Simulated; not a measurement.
Results of a calculation; reference values are marked as such.
Fractional charge and spin in the 6p shell of radium: the spin-up occupation runs from 2 to 3 and the spin-down occupation from 1 to 2; the fullest corner is Ra3+, [Hg] 6p(up 3, down 2). Code: a radial shooting solver on a logarithmic mesh with Libxc functionals. Model: scalar-relativistic Kohn-Sham, BLYP, spin-polarised, spherical densities, finite nucleus; Fermi nuclear charge, rms radius of each element as measured or else 0.836 A^(1/3) + 0.57 fm. Energy (eV) above the fullest corner. The planes named below are the two flat planes that join the four corners, with an edge along up + down = one added electron.

\begin{tabular}{lrrrrr}
down \ up & 2 & 2.25 & 2.5 & 2.75 & 3 \\ \hline
1 & 99.612 & 84.576 & 70.239 & 56.597 & 43.645 \\
1.25 & 84.790 & 70.498 & 56.897 & 43.984 & 31.752 \\
1.5 & 70.654 & 57.100 & 44.229 & 32.037 & 20.518 \\
1.75 & 57.201 & 44.377 & 32.228 & 20.750 & 9.936 \\
2 & 44.426 & 32.324 & 20.889 & 10.117 & 0.000 \\
\end{tabular}

Corners above the fullest one (they belong to Ra4+ and the next ion): (up 3, down 1) 43.645 eV, (up 2, down 2) 44.426 eV, (up 2, down 1) 99.612 eV. With half an added electron in each spin the energy lies 0.193 eV from the planes, and with half an added electron in spin up alone -1.390 eV. The planes are only a guide here: the flat-plane condition holds for ground states with one frontier orbital, while this shell is degenerate and averaged over m.

Cost: 25 timed runs behind this needed 0.38 to 5.5 s of wall time each (median 0.39 s), on one thread (processor not recorded).
